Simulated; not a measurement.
Values are calculated unless marked as measured or tabulated.
Species: the hassium ion Hs4+. Configuration: [Xe] 4f14 5d10 5f14 6s1 6p6 6d4 6f1 (not the ground configuration). Level of theory: Dirac Kohn-Sham, LDA (Slater exchange, VWN5 correlation), spin-unpolarised, spherical densities, finite nucleus; open shells are shared between the two j in proportion to 2j + 1; Fermi nuclear charge, rms radius 5.97 fm (estimated from 0.836 A^(1/3) + 0.57 fm) (a radial shooting solver on a logarithmic mesh with Libxc functionals).

Unscreened Slater integrals over Kohn-Sham orbitals (hartree). Large and small components are both included. Empty in this configuration: 7s1/2.

F0(6f7/2,6f7/2): 0.29023
F2(6f7/2,6f7/2): 0.15676
F4(6f7/2,6f7/2): 0.10446
F6(6f7/2,6f7/2): 0.077244
F0(6f7/2,6f5/2): 0.29234
F2(6f7/2,6f5/2): 0.15770
F4(6f7/2,6f5/2): 0.10500
G2(6f7/2,6f5/2): 0.15763
G4(6f7/2,6f5/2): 0.10497
G6(6f7/2,6f5/2): 0.077594
F0(6f7/2,6d5/2): 0.34973
F2(6f7/2,6d5/2): 0.14186
F4(6f7/2,6d5/2): 0.082545
G1(6f7/2,6d5/2): 0.12882
G3(6f7/2,6d5/2): 0.080662
G5(6f7/2,6d5/2): 0.057823
F0(6f7/2,6d3/2): 0.35226
F2(6f7/2,6d3/2): 0.13594
G3(6f7/2,6d3/2): 0.072036
G5(6f7/2,6d3/2): 0.051805
F0(6f7/2,7s1/2): 0.33097
G3(6f7/2,7s1/2): 0.12220
F0(6f5/2,6f5/2): 0.29451
F2(6f5/2,6f5/2): 0.15875
F4(6f5/2,6f5/2): 0.10563
F0(6f5/2,6d5/2): 0.35430
F2(6f5/2,6d5/2): 0.14622
F4(6f5/2,6d5/2): 0.085917
G1(6f5/2,6d5/2): 0.13699
G3(6f5/2,6d5/2): 0.085487
G5(6f5/2,6d5/2): 0.061168
F0(6f5/2,6d3/2): 0.35697
F2(6f5/2,6d3/2): 0.14036
G1(6f5/2,6d3/2): 0.12248
G3(6f5/2,6d3/2): 0.076823
F0(6f5/2,7s1/2): 0.33448
G3(6f5/2,7s1/2): 0.12534
F0(6d5/2,6d5/2): 0.52183
F2(6d5/2,6d5/2): 0.28391
F4(6d5/2,6d5/2): 0.19266
F0(6d5/2,6d3/2): 0.53393
F2(6d5/2,6d3/2): 0.28959
G2(6d5/2,6d3/2): 0.28832
G4(6d5/2,6d3/2): 0.19574
F0(6d5/2,7s1/2): 0.44431
G2(6d5/2,7s1/2): 0.15888
F0(6d3/2,6d3/2): 0.54724
F2(6d3/2,6d3/2): 0.29732
F0(6d3/2,7s1/2): 0.45040
G2(6d3/2,7s1/2): 0.14318
F0(7s1/2,7s1/2): 0.40226

Time and hardware: the calculation behind this took 0.17 s of wall time on one thread (processor not recorded).
